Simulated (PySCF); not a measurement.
## Correlation energy of Mt⁹³⁺ (meitnerium, charge +93)

[Ne] 3s2 3p4, high-spin 3P determinant. Computed with PySCF 2.14 in an even-tempered Gaussian basis (16 s from 38 bohr⁻², ratio 2.5; 13 p from 49 bohr⁻², ratio 2.5; 4 d from 190 bohr⁻², ratio 2.7; 4 f from 290 bohr⁻², ratio 2.7), with scalar relativity by spin-free X2C-1e. Frozen: 1s2; 14 electrons correlated; the 18 highest virtual orbitals of each spin left out.

```tsv
level	correlation energy (mhartree)
CCSD	-709.73
(T)	-0.22
CCSD(T)	-709.95
```

Diagnostics: T1 = 8.3e-05, D1 = 0.0004, largest double amplitude 0.008.

**Question.** Is a single reference adequate?

**Answer.** Yes, within this model without spin-orbit coupling: T1 lies below 0.03 and no double amplitude reaches 0.07.

At this charge the one-electron X2C treatment keeps the bare 1/r₁₂, with no two-electron picture change or Breit term. The effect here is smaller than on the frozen 1s shell; and a scalar Hamiltonian misses the large spin-orbit splitting of the p shells, which matters for ns² → np² pairs.

Spin-orbit coupling is strong in this species, so the high-spin LS determinant is a model state.
